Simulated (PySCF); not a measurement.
Compound: trans-RuMe2(CO)4, C6H6O4Ru (singlet state).
Bonds: Ru1–C2, Ru1–C6, Ru1–C10, Ru1–C12, Ru1–C14, Ru1–C16, C10–O11, C12–O13, C14–O15, C16–O17. Hydrogens: H3, H4, H5 on C2; H7, H8, H9 on C6.

Method: PySCF, PBE0-D3(BJ)/def2-SVP geometry optimisation, gas phase, def2 core potentials past Kr; density fitting, grid level 1; the optimiser is geomeTRIC in internal coordinates, started from a GFN2-xTB structure with every atom displaced at random (about 0.03 Å).

Geometry at step 1:
```
atom  x, y, z in Å
Ru1     0.0061   -0.0382    0.0032
C2     -0.0200   -0.0084    2.2333
H3     -0.5056    0.8948    2.6251
H4      0.9962   -0.0426    2.6249
H5     -0.5633   -0.8804    2.6205
C6     -0.0202    0.0418   -2.2039
H7      0.5354    0.9175   -2.5690
H8     -1.0415    0.0619   -2.6068
H9      0.4950   -0.8566   -2.5714
C10     1.9494   -0.0520    0.0178
O11     3.0893   -0.0575    0.0347
C12    -1.9515   -0.0158   -0.0364
O13    -3.0853    0.0061   -0.0792
C14     0.0144    1.9842   -0.0302
O15     0.0617    3.1111   -0.0505
C16     0.0098   -1.9598    0.0195
O17     0.0016   -3.1067    0.0287
```

Q: Give the atomic forces at this geometry.

A: 
| atom | Fx (eV/Å) | Fy (eV/Å) | Fz (eV/Å) |
| --- | --- | --- | --- |
| Ru1 | -0.245 | 0.901 | 0.138 |
| C2 | -0.209 | -0.051 | -0.277 |
| H3 | -0.039 | 0.057 | -0.049 |
| H4 | 0.281 | -0.010 | 0.132 |
| H5 | -0.025 | -0.021 | 0.009 |
| C6 | 0.271 | -0.178 | 0.082 |
| H7 | -0.088 | 0.005 | -0.041 |
| H8 | 0.035 | 0.019 | -0.041 |
| H9 | -0.094 | 0.034 | -0.146 |
| C10 | -0.295 | 0.035 | -0.032 |
| O11 | -0.135 | -0.013 | 0.005 |
| C12 | 0.848 | -0.066 | 0.143 |
| O13 | -0.339 | 0.000 | -0.033 |
| C14 | 0.124 | -2.018 | 0.189 |
| O15 | -0.045 | 0.857 | -0.061 |
| C16 | -0.080 | -0.332 | -0.025 |
| O17 | 0.035 | 0.782 | 0.009 |

The largest, 2.03 eV/Å, acts on C14; the rms over all components is 0.392 eV/Å. The forces sum to zero within rounding, as they must for an isolated molecule in no field.

Q: Give the force on C14 in Eh/bohr and in nN.

A: 2.030 eV/Å ÷ 51.422 = 0.03948 Eh/bohr, and 2.030 eV/Å × 1.602 = 3.25 nN.

Q: How far is this geometry from the end of the optimisation?

A: 0.094 eV above it, and 0.054 Å rms away after alignment. The bonds farthest from their final lengths, with half the difference of the two atoms' forces along the bond (positive lengthens):

| bond | now (Å) | final (Å) | force along bond (eV/Å) |
| --- | --- | --- | --- |
| Ru1–C14 | 2.023 | 1.931 | -1.46 |
| Ru1–C12 | 1.958 | 1.931 | -0.55 |
| Ru1–C2 | 2.231 | 2.215 | -0.21 |
| Ru1–C10 | 1.943 | 1.931 | -0.02 |
| C14–O15 | 1.128 | 1.138 | +1.43 |
| Ru1–C16 | 1.922 | 1.931 | +0.62 |

The angle farthest from its final value is Ru1–C6–H9, 107.4° against 110.8°.

Of the 5 listed bonds off by 0.010 Å or more, this force points towards the final length in 5.

What follows is the cost of the whole optimisation. The run took 5.2 min on one thread, Arm Neoverse V2 (aarch64), on a shared host, and the process peaked at 0.94 GiB of memory.
